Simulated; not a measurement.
Values are calculated unless marked as measured or tabulated.
The neptunium ion Np50+, configuration [Kr] 4d7.

Code: a radial shooting solver on a logarithmic mesh with Libxc functionals. Model: Dirac Kohn-Sham, exchange-only PBE, spin-unpolarised, spherical densities, finite nucleus; open shells fill j = l - 1/2 first; Fermi nuclear charge, rms radius 5.7436 fm.

Energy parts (hartree):
| part | energy |
|---|---|
| total | -27101.9368 |
| kinetic | 33729.6496 |
| electron-nucleus | -66109.0920 |
| Hartree | 5660.1471 |
| exchange | -382.6416 |

Orbitals (lengths in bohr, moments of r in powers of bohr; r(max) is where P^2 peaks):
orbital,occ.,eigenvalue (hartree),<r^4>,r(max),<r>
1s1/2,2,-4454.853,1.853e-07,0.007972,0.01344
2s1/2,2,-909.7082,0.00002497,0.04777,0.05560
2p1/2,2,-881.6702,0.00001420,0.03397,0.04493
2p3/2,4,-733.2074,0.00002727,0.04303,0.05529
3s1/2,2,-296.6572,0.0008526,0.1344,0.1437
3p1/2,2,-283.9779,0.0007177,0.1243,0.1347
3p3/2,4,-248.9487,0.001133,0.1419,0.1526
3d3/2,4,-229.0071,0.0007067,0.1090,0.1314
3d5/2,6,-221.9067,0.0008039,0.1136,0.1367
4s1/2,2,-132.9555,0.01315,0.2881,0.2932
4p1/2,2,-127.2565,0.01277,0.2825,0.2886
4p3/2,4,-116.0862,0.01808,0.3113,0.3160
4d3/2,4,-107.2491,0.01639,0.2945,0.3036
4d5/2,3,-104.9990,0.01792,0.3022,0.3110

The highest occupied level is 4d5/2 at -2857.2 eV. The density falls to 0.001 e/bohr^3 at r = 0.87 bohr. For comparison, the ionisation energy in NIST's Atomic Spectra Database is 2894 eV (theoretical). In exact Kohn-Sham theory the highest level is minus the ionisation energy; the functional's error, spin-orbit coupling or QED terms that a run lacks, the filling of open shells and the uncertainty of a tabulated value can all part the two. The electron density at the nucleus is 6.752e+06 e/bohr^3. Summed over all electrons, <r^2> = 2.028 bohr^2, which gives a Langevin (diamagnetic) susceptibility term of -1.61 x 10^-6 cm^3/mol.

Beside tabulated values, note that spin-unpolarised runs miss the spin-polarisation part of the exchange energy of open shells.

The calculation behind this took 0.09 s of wall time on one thread (processor not recorded).
